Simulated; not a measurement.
The numbers below are computed, except where a source is named.
Species: the americium ion Am+. Configuration: [Rn] 5f7 7s1. Level of theory: Dirac Kohn-Sham, PBE, spin-unpolarised, spherical densities, finite nucleus; open shells fill j = l - 1/2 first; Fermi nuclear charge, rms radius 5.9048 fm (a radial shooting solver on a logarithmic mesh with Libxc functionals).

Normalised radial functions P(r) = r R(r) (large component), r in bohr:

```
   r/bohr * 5d5/2, o 6p1/2, + 5f5/2 (the largest magnitude, 1.23, reaches the edge; | marks zero, & curves that meet)
 0.002216                             &o
  0.00358                             &o
  0.00574                             & o
 0.009276                             & o
  0.01499                             +* o
  0.02403                             + * o
  0.03884                             + o  *
  0.06277                          o  |+        *
   0.1006                        o    |   +     *
   0.1626                          *  | o      +
   0.2628             *               |      o +
   0.4214                      o     +| *
   0.6809             +         o     |                          *
      1.1         +                   |                o *
    1.764                +            |   *             o
    2.851                        +    *    o
    4.608                            +&
    7.387                             &
    11.94                             &
```

5d5/2: eigenvalue -112.29 eV, 2 radial nodes at r = 0.152, 0.411 bohr, <r> = 0.838 bohr, 90 % of the charge inside 1.22 bohr. 6p1/2: eigenvalue -37.067 eV, 4 radial nodes at r = 0.0495, 0.147, 0.341, 0.766 bohr, <r> = 1.56 bohr, 90 % of the charge inside 2.25 bohr. 5f5/2: eigenvalue -9.025 eV, 1 radial node at r = 0.407 bohr, <r> = 1.33 bohr, 90 % of the charge inside 2.19 bohr.

The calculation behind this needed 0.23 s of wall time on one thread (processor not recorded).
